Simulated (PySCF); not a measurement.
A made-up structure of C2H3NSi, singlet:

| atom | x (Å) | y (Å) | z (Å) |
| --- | --- | --- | --- |
| N1 | 1.0348 | -2.3278 | 0.8055 |
| C2 | 0.7643 | -1.2129 | 0.6625 |
| C3 | 0.4276 | 0.1389 | 0.4792 |
| Si4 | -0.7122 | 0.6810 | -0.6791 |
| H5 | 0.9758 | -1.4136 | 1.6816 |
| H6 | -1.0101 | 2.1188 | -0.8145 |
| H7 | -1.4309 | -0.2442 | -1.5734 |

It is relaxed with PBE-D4/def2-SVP and then PBE0-D4/def2-TZVP (PySCF 2.14 with density fitting (its default auxiliary sets; JK sets also for MP2 and CCSD(T))). Atoms count as bonded within 1.22 times the sum of their covalent radii (H–H: 0.88 Å). The end point is not checked to be a true minimum.

Problem. Does its bonding change? (Judge from chemistry; the calculation decides.)

Solution. The calculation gives: Yes. Formed: N1–H5; broken: C2–H5.

Where it ends: The first stage lowers the energy by 3.53 eV in 26 steps. It ends as C₂H₃NSi (N=C=C=[SiH2]):
N1  (1.155, -2.281, 1.055)
C2  (0.600, -1.294, 0.589)
C3  (-0.043, -0.344, 0.031)
Si4  (-0.898, 0.877, -0.712)
H5  (1.854, -2.138, 1.776)
H6  (-0.715, 2.308, -0.388)
H7  (-1.911, 0.631, -1.760)
(Å)

For scale, one of the runs: PBE0-D4/def2-TZVP relaxation, 148 basis functions, launched by `OMP_NUM_THREADS=2 python run.py`. The run took 90 s on 2 CPU threads of a Oxide Virtual Turin-like (shared host), with 1.4 GiB of host memory at its peak.
